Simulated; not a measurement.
Mt, configuration [Rn] 5f14 6d7.25 7s1.75 (fractional occupations, a model configuration). Method: scalar-relativistic Kohn-Sham, PBE, spin-polarised, spherical densities, finite nucleus; open shells are filled with parallel spins first (spin-orbit coupling, left out, can overturn this in heavy ions); Fermi nuclear charge, rms radius 6.02 fm (estimated from 0.836 A^(1/3) + 0.57 fm); computed with a radial shooting solver on a logarithmic mesh with Libxc functionals.

Normalised radial functions P(r) = r R(r), r in bohr:

```
   r/bohr * 7s down (the largest magnitude, 0.691, reaches the edge; | marks zero)
 0.001012                             | *
 0.001187                             | *
 0.001382                             | *
 0.001622                             | *
 0.001888                             | *
 0.002216                             | *
   0.0026                             | *
 0.003027                             | *
 0.003552                             | *
 0.004135                             | *
 0.004853                             | *
 0.005695                             | *
  0.00663                             | *
  0.00778                             |*
 0.009057                             |*
  0.01063                             *
  0.01247                            *|
  0.01452                            *|
  0.01704                           * |
  0.01984                          *  |
  0.02328                          *  |
  0.02732                          *  |
   0.0318                          *  |
  0.03732                           * |
  0.04345                            *|
  0.05099                             |*
  0.05983                             |  *
  0.06965                             |   *
  0.08174                             |    *
  0.09592                             |   *
   0.1117                             | *
    0.131                            *|
   0.1526                         *   |
    0.179                       *     |
   0.2101                        *    |
   0.2446                           * |
    0.287                             |  *
   0.3341                             |      *
   0.3921                             |        *
   0.4601                             |     *
   0.5357                             *
   0.6286                      *      |
   0.7318                 *           |
   0.8588                *            |
    1.008                     *       |
    1.173                            *|
    1.377                             |        *
    1.603                             |                 *
    1.881                             |                       *
    2.207                             |                          *
     2.57                             |                         *
    3.016                             |                      *
    3.511                             |                  *
     4.12                             |            *
    4.835                             |        *
    5.628                             |    *
    6.605                             |  *
    7.689                             |*
    9.023                             |*
```

7s down: eigenvalue -7.232 eV, 6 radial nodes at r = 0.0108, 0.0471, 0.122, 0.264, 0.540, 1.18 bohr, <r> = 2.76 bohr, 90 % of the charge inside 4.09 bohr.

The calculation behind this needed 0.51 s of wall time on one thread (processor not recorded).
